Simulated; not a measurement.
BH₈Si₃, SMILES `[SiH2]B([SiH3])[SiH3]` radical. The species carries charge 0 and has multiplicity 2.

Cartesian coordinates in Å:
```
Si -1.829 0.379 0.930
B -0.160 0.033 0.082
Si 0.978 -1.475 0.727
Si 0.427 1.184 -1.441
H -2.782 1.450 0.536
H -2.374 -0.381 2.084
H 2.349 -0.992 1.062
H 1.119 -2.495 -0.354
H 0.436 -2.169 1.930
H 1.674 1.914 -1.067
H -0.582 2.202 -1.853
H 0.743 0.351 -2.637
```

(1) List the harmonic frequencies (cm⁻¹, unscaled) at PBE0-D4/def2-TZVP. (An estimate is asked.)

(2) Is this a minimum?

(3) Give the ideal-gas thermochemistry at 298.15 K and 1 bar (rigid rotor, harmonic oscillator; point group C2, symmetry number 2).

(4) And at 400, 500, 600, 800 and 1000 K?

Answers

(1) The calculation gave: 21, 68, 112, 113, 191, 214, 361, 441, 496, 522, 547, 575, 592, 842, 885, 886, 905, 930, 942, 946, 947, 966, 2191, 2192, 2197, 2198, 2198, 2200, 2223, 2241.

(2) Yes, all 30 modes are real.

(3) Zero-point energy 180.3 kJ/mol; H(298) − E = 206.7 kJ/mol; entropy 398.3 J/(mol·K), of which translation 166.7, rotation 111.6, vibration 114.3, electronic 5.8; G(298) − E = 87.9 kJ/mol. Modes under 100 cm⁻¹ are hindered rotations or soft bends, so the harmonic entropy is rough.

(4) 
```csv
T (K),H − E (kJ/mol),S (J/mol/K),G − E (kJ/mol)
400,221.8,441.9,45.1
500,238.9,479.8,-1.0
600,257.6,513.8,-50.7
800,298.9,573.2,-159.6
1000,344.2,623.6,-279.4
```

Wall times of runs on this molecule (12 atoms): PBE0-D4/def2-TZVP relaxation, 2.4 min; PBE0-D4/def2-TZVP vibrational analysis, 9 min. They ran on 2 threads (processor not recorded). The program was a development build.
